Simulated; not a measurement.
C$_{3}$H$_{9}$Ge, charge +1, singlet, at a GFN2-xTB geometry (a state made from the parent by changing its charge); PBE0/def2-SV(P) run with an electronic-structure code.

Here is a job for the program.
Input:
```yaml
crystal:
  periodic: [false, false, false]
  atoms:
    - {symbol: C, position_ang: [2.24179960, 0.95467985, -0.30867039]}
    - {symbol: C, position_ang: [1.59912706, -0.22662882, 0.25093381]}
    - {symbol: C, position_ang: [0.60594374, -0.20521044, 1.20547533]}
    - {symbol: Ge, position_ang: [-1.02886502, -0.15190208, -0.23707568]}
    - {symbol: H, position_ang: [3.30600160, 0.91695911, -0.05305008]}
    - {symbol: H, position_ang: [1.82214256, 1.88668458, 0.06494793]}
    - {symbol: H, position_ang: [2.22196757, 0.92946703, -1.40174215]}
    - {symbol: H, position_ang: [1.93871457, -1.18624272, -0.12979799]}
    - {symbol: H, position_ang: [0.38988272, -1.11917883, 1.75162660]}
    - {symbol: H, position_ang: [0.44296562, 0.71536734, 1.76117375]}
    - {symbol: H, position_ang: [-0.86239139, -1.33011980, -1.14172615]}
    - {symbol: H, position_ang: [-0.87414516, 1.17737129, -0.90595940]}
    - {symbol: H, position_ang: [-2.14267976, -0.26648479, 0.75451655]}
basis:
  gaussian:
    orbitals: def2-SV_P_.json
hamiltonian:
  xc: pbe0
total_charge: 1
magnetization: {spin_polarized: true}
```
The basis file holds def2-SV(P) in the JSON format of the Basis Set Exchange.

Output, abridged:

```
Functional definition: PBE0
1042 factors; integrals over basis functions are off by at most 9.1e-4 eV
mean field evaluation 1: about -59736.6215 eV, gradient 4.4e1 eV
mean field evaluation 2: about -59732.1014 eV, gradient 5.1e1 eV
mean field evaluation 4: about -59746.5259 eV, gradient 3.2e0 eV
mean field evaluation 8: about -59746.7335 eV, gradient 2.0e-1 eV
mean field evaluation 16: about -59746.7337 eV, gradient 1.9e-5 eV
mean field -59746.73369410 eV, -2195.6519654674 hartree, gradient 1.9e-5 eV, S^2 0.000000; 0 other end points of the search recorded, 0 dependent functions left out
reference -59746.73372021 eV, -2195.6519664271 hartree; 29, 29 occupied and 63, 63 virtual orbitals, 1042 factors
Total energy: -59746.73372021 eV, -2195.6519664271 hartree
```
